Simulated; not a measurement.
The numbers below are computed, except where a source is named.
Mt I, 109 electrons, occupied as [Rn] 5f14 6d6 7s2 7p1 (a chosen configuration; the ground configuration is not known). Level of theory: scalar-relativistic Kohn-Sham, BLYP, spin-polarised, spherical densities, finite nucleus; open shells are filled with parallel spins first (spin-orbit coupling, left out, can overturn this in heavy ions); Fermi nuclear charge, rms radius 6.02 fm (estimated from 0.836 A^(1/3) + 0.57 fm) (a radial shooting solver on a logarithmic mesh with Libxc functionals).

Unscreened Slater integrals over Kohn-Sham orbitals (cm^-1). They are taken over the spin-up orbitals.

| integral | value |
|---|---|
| F0(7p,7p) | 47266 |
| F2(7p,7p) | 24814 |
| F0(7p,6d) | 59137 |
| F2(7p,6d) | 19156 |
| G1(7p,6d) | 10263 |
| G3(7p,6d) | 7606.2 |
| F0(7p,7s) | 56434 |
| G1(7p,7s) | 25903 |
| F0(6d,6d) | 105320 |
| F2(6d,6d) | 55394 |
| F4(6d,6d) | 36815 |
| F0(6d,7s) | 86704 |
| G2(6d,7s) | 31386 |
| F0(7s,7s) | 77195 |

Derived for the open shells (J is the average intra-shell exchange parameter used in DFT+U). 6d: Racah B = F2/49 - 5 F4/441 = 713.1 cm^-1, C = 35 F4/441 = 2922 cm^-1, C/B = 4.10, F4/F2 = 0.665, J = (F2 + F4)/14 = 6586 cm^-1. 7p: J = F2/5 = 4963 cm^-1.

Timing: the run behind this took 0.44 s of wall time on one thread (processor not recorded).
